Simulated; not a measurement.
Og, 118 electrons, occupied as [Rn] 5f14 6d10 7s2 7p6 (a chosen configuration; the ground configuration is not known). Method: scalar-relativistic Kohn-Sham, LDA (Slater exchange, Perdew-Wang correlation), spin-polarised, spherical densities, point nucleus; computed with a radial shooting solver on a logarithmic mesh with Libxc functionals.

Unscreened Slater integrals over Kohn-Sham orbitals (cm^-1). They are taken over the spin-up orbitals.

integral,value
"F0(7p,7p)",73532
"F2(7p,7p)",39756
"F0(7p,7s)",85723
"G1(7p,7s)",38744
"F0(7p,6d)",90323
"F2(7p,6d)",30723
"G1(7p,6d)",11702
"G3(7p,6d)",9872.8
"F0(7p,6p)",92930
"F2(7p,6p)",23242
"G0(7p,6p)",3411.9
"G2(7p,6p)",4817.5
"F0(7s,7s)",111610
"F0(7s,6d)",125340
"G2(7s,6d)",42233
"F0(7s,6p)",132900
"G1(7s,6p)",18748
"F0(6d,6d)",151940
"F2(6d,6d)",82069
"F4(6d,6d)",55920
"F0(6d,6p)",169240
"F2(6d,6p)",86482
"G1(6d,6p)",99416
"G3(6d,6p)",63317
"F0(6p,6p)",197040
"F2(6p,6p)",108170

Timing: the run behind this took 0.54 s on one thread (processor not recorded).
